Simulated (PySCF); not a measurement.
PBE against B3LYP for molecules with a metal or metalloid centre: dipole moment.

Values in D, from PySCF. Where two bases are given, the first is that of PBE. B3LYP is a level with its own limits.

```tsv
system	basis	PBE	B3LYP	PBE − B3LYP
Ge(OH)(SeH)3 singlet	def2-TZVP	0.43	0.49	-0.07
B(Me)2(OH)(py) singlet	def2-SVP	5.42	5.77	-0.34
Si(H)(OH) singlet	def2-TZVP	1.57	1.49	0.08
Al(All)(Cl)2 singlet	def2-TZVP	1.92	1.96	-0.04
Ga(OEt)(NH2)2 singlet	def2-TZVP	2.12	2.25	-0.13
In(Vi)2(OEt) singlet	def2-SVP	1.66	1.84	-0.18
Sn(F)(Br)(Vi)2 singlet	def2-TZVP	3.61	3.74	-0.13
Sn(H)2(F)(Et) singlet	def2-TZVP	3.04	3.19	-0.15
Si(H)(Me)(Et)(NMe2) singlet	def2-SVP	0.49	0.47	0.01
In(Cl)(Me)(Vi) singlet	def2-TZVP	3.71	3.81	-0.09
F[SiH](F)C[CH2][Ge]([Cl])([Cl])[Cl] singlet	def2-TZVP	1.57	1.65	-0.08
Al(Cl)2(SiMe3) singlet	def2-TZVP	2.22	2.17	0.05
[CH3][Ge]([CH3])([CH3])[SiH2][SiH](Cl)Cl singlet	def2-SVP	1.68	1.68	0.00
Si(H)2(OMe)(SH) singlet	def2-TZVP	1.71	1.76	-0.05
N[SiH2]N[Si](Cl)(Cl)Cl singlet	def2-TZVP	3.20	3.19	0.01
Ga(OH)3(MeCN) singlet	def2-TZVP	6.87	7.00	-0.13
Cu(Cp)(CO) singlet	def2-TZVP	0.13	0.68	-0.55
Cd(SH)(GeH3) singlet	def2-TZVP	1.59	1.61	-0.02
Ge(F)2(Cl)2 singlet	def2-TZVP	1.14	1.26	-0.12
Pb(OH)2 singlet	def2-TZVP	3.41	3.75	-0.34
Si(F)2(Et)2 singlet	def2-SVP	2.43	2.56	-0.14
B(Me)(OH)(SiH3) singlet	def2-TZVP	2.52	2.51	0.00
Sn(Br)(I) singlet	def2-TZVP	2.77	3.03	-0.26
Ga(F)2(OH)(NH3) singlet	def2-TZVP	4.96	4.99	-0.03
```

The mean difference from B3LYP is -0.11 D (median -0.09) and the mean absolute one 0.13 D (median 0.09); PBE lies above in 5 and below in 19 of 24 cases. It is closest for [CH3][Ge]([CH3])([CH3])[SiH2][SiH](Cl)Cl singlet (0.00), B(Me)(OH)(SiH3) singlet (0.00), N[SiH2]N[Si](Cl)(Cl)Cl singlet (0.01) and furthest off for Cu(Cp)(CO) singlet (-0.55), Pb(OH)2 singlet (-0.34), B(Me)2(OH)(py) singlet (-0.34).
